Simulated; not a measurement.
No, configuration [Rn] 5f14 7s2. Calculated with a radial shooting solver on a logarithmic mesh with Libxc functionals: scalar-relativistic Kohn-Sham, PBE, spin-unpolarised, spherical densities, finite nucleus; Fermi nuclear charge, rms radius 5.9 fm (estimated from 0.836 A^(1/3) + 0.57 fm); hard spherical wall at 3.5 bohr.

Normalised radial functions P(r) = r R(r), r in bohr:

```
   r/bohr * 5s, o 5f, + 7s (the largest magnitude, 1.63, reaches the edge; | marks zero, & curves that meet)
0.0007501                             o+ *
0.0009925                             o+  *
 0.001313                             o+  *
 0.001738                             o+   *
 0.002318                             o+   *
 0.003066                             o+    *
 0.004057                             o+    *
 0.005368                             o+   *
 0.007103                             o+   *
 0.009474                             o+ *
  0.01253                             &
  0.01659                          * +o
  0.02194                      *    + o
  0.02904                     *     + o
  0.03873                      *    + o
  0.05124                            *+o
   0.0678                             | &    *
   0.0897                             |  +o       *
   0.1196                             | +   o*
   0.1583                      *    + |        o
   0.2095             *           +   |        o
   0.2771                    *       +|     o
   0.3667                            o|   +       *
   0.4891                   o         |    +                     *
   0.6471             o              +|                      *
   0.8562            o        +       |          *
    1.133               o      +      |  *
    1.499                   o         * +
    1.999                       o     *            +
    2.645                          o  *             +
      3.5                             &
```

5s: eigenvalue -460.80 eV, 4 radial nodes at r = 0.0126, 0.0535, 0.139, 0.314 bohr, <r> = 0.546 bohr, 90 % of the charge inside 0.768 bohr. 5f: eigenvalue 4.723 eV, 1 radial node at r = 0.356 bohr, <r> = 1.05 bohr, 90 % of the charge inside 1.70 bohr. 7s: eigenvalue 16.551 eV, 6 radial nodes at r = 0.0126, 0.0532, 0.137, 0.298, 0.620, 1.41 bohr, <r> = 2.19 bohr, 90 % of the charge inside 2.88 bohr.

Timing: the run behind this took 0.22 s of wall time on one thread (processor not recorded).
